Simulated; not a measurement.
The numbers below are computed, except where a source is named.
Electron density at the nucleus (e/bohr^3) across the periodic table, ions of charge +2 in their NIST ground configurations, period by period with the f blocks last; some elements are not shown. Code: a radial shooting solver on a logarithmic mesh with Libxc functionals. Model: Dirac Kohn-Sham, PBE, spin-unpolarised, spherical densities, finite nucleus; open shells are shared between the two j in proportion to 2j + 1; Fermi nuclear charge, rms radius of each element as measured or else 0.836 A^(1/3) + 0.57 fm.

Be 35  B 72.8  C 133  N 215  O 326  F 470  Ne 653
Mg 1.16e+03  Al 1.5e+03  Si 1.91e+03  P 2.39e+03  S 2.95e+03  Cl 3.6e+03  Ar 4.34e+03
K 5.19e+03  Ca 6.16e+03  Sc 7.26e+03  Ti 8.49e+03  V 9.88e+03  Cr 1.14e+04  Mn 1.32e+04  Fe 1.51e+04  Co 1.72e+04  Ni 1.96e+04  Cu 2.22e+04  Zn 2.51e+04  Ga 2.82e+04  Ge 3.17e+04  As 3.56e+04  Se 3.98e+04  Br 4.44e+04  Kr 4.94e+04
Rb 5.49e+04  Sr 6.1e+04  Zr 7.47e+04  Nb 8.25e+04  Mo 9.09e+04  Tc 1e+05  Ru 1.1e+05  Rh 1.21e+05  Pd 1.33e+05  Ag 1.46e+05  Cd 1.59e+05  In 1.75e+05  Sn 1.91e+05  Sb 2.09e+05  Te 2.28e+05  I 2.49e+05  Xe 2.72e+05
Cs 2.96e+05  Ba 3.23e+05  Lu 1.11e+06  Hf 1.21e+06  Ta 1.31e+06  W 1.42e+06  Re 1.55e+06  Os 1.67e+06  Ir 1.82e+06  Pt 1.97e+06  Au 2.14e+06  Hg 2.32e+06  Tl 2.52e+06  Pb 2.74e+06  Bi 2.97e+06  Po 3.22e+06  At 3.5e+06  Rn 3.76e+06
Fr 4.09e+06  Ra 4.43e+06  Lr 1.57e+07  Rf 1.72e+07  Db 1.88e+07  Sg 2.05e+07  Bh 2.24e+07  Hs 2.46e+07
La 3.52e+05  Ce 3.83e+05  Pr 4.17e+05  Nd 4.54e+05  Pm 4.93e+05  Sm 5.33e+05  Eu 5.79e+05  Gd 6.28e+05  Tb 6.87e+05  Dy 7.4e+05  Ho 8.05e+05  Er 8.73e+05  Tm 9.5e+05  Yb 1.03e+06
Ac 4.85e+06  Th 5.22e+06  Pa 5.72e+06  U 6.13e+06  Np 6.75e+06  Pu 7.24e+06  Am 7.88e+06  Cm 8.67e+06  Bk 9.45e+06  Cf 1.03e+07  Es 1.12e+07  Fm 1.22e+07  Md 1.33e+07  No 1.45e+07

Timing: 103 timed runs behind this took 0.02 to 2.6 s of wall time each (median 0.13 s), on one thread (processor not recorded).
